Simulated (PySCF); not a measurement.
Two structures of CH$_{5}$BF$_{2}$S, singlet, reached by relaxing down either side of one saddle point (PBE0-D4/def2-TZVP). Energies are electronic, without zero-point energy. Computed with PySCF 2.14 with density fitting (its default auxiliary sets; JK sets also for MP2 and CCSD(T)) (basis: def2-TZVPP and def2-QZVPP); correlated methods freeze the cores. Extrapolation: Hartree–Fock as exp(−7.88 √X), correlation as X^−2.97. First:

B1  (-0.405, 0.788, -0.203)
C2  (0.166, 0.156, -1.504)
F3  (-1.659, 0.592, 0.186)
F4  (0.284, 1.666, 0.515)
H5  (1.153, -0.516, 2.426)
S6  (0.531, -1.504, 1.763)
H7  (1.248, 0.036, -1.457)
H8  (-0.297, -0.806, -1.726)
H9  (-0.051, 0.824, -2.347)
H10  (-0.646, -1.231, 2.346)
(Å)

Second:

```
10
angstrom
B -1.6022 0.3168 0.5474
C 1.4672 -0.2672 -1.0638
F -2.1758 -0.1720 -0.5336
F -1.1809 1.5661 0.5210
H 1.1240 -0.7909 -0.1714
S -1.4350 -0.7324 2.0016
H 2.2365 0.4532 -0.7879
H 1.8793 -0.9904 -1.7667
H 0.6333 0.2551 -1.5326
H -0.8275 0.2084 2.7420
```

(1) Which bonds change from the first to the second?

(2) Give the saddle point's structure and its height above each. (To be estimated.)

The T1 diagnostic stays at or below 0.012. The end structure is not quite a true minimum (one mode of 36i cm⁻¹).

Results:

(1) CH₃BF₂ ([CH3][B]([F])[F]) + H₂S → BHSF₂ ([F][B]([F])[SH]) + CH₄; bonds formed: B1–S6, C2–H5; bonds broken: B1–C2, H5–S6.

(2) Computed: 41.28 kcal/mol above the first and 51.49 kcal/mol above the second (CCSD(T) at an estimated basis limit (MP2 extrapolated from triple and quadruple zeta, plus CCSD(T) − MP2 in triple zeta)).
B1  (-0.800, 0.194, -0.028)
C2  (0.774, 0.035, -0.796)
F3  (-1.721, -0.381, -0.824)
F4  (-0.966, 1.480, 0.335)
H5  (0.330, -0.591, 0.397)
S6  (-0.642, -0.995, 1.674)
H7  (1.617, 0.539, -0.323)
H8  (1.072, -0.928, -1.212)
H9  (0.430, 0.657, -1.628)
H10  (-0.094, -0.010, 2.403)
(Å)

Labels in which every atom is bracketed show which atoms are joined, not bond orders.

For scale, one of the runs: CCSD(T)/def2-TZVPP, 236 basis functions, launched by `OMP_NUM_THREADS=4 python run.py`. Time: 19 min of wall clock on 4 CPU threads of an Arm Neoverse V2; the host was shared. Peak host memory: 5.2 GiB.
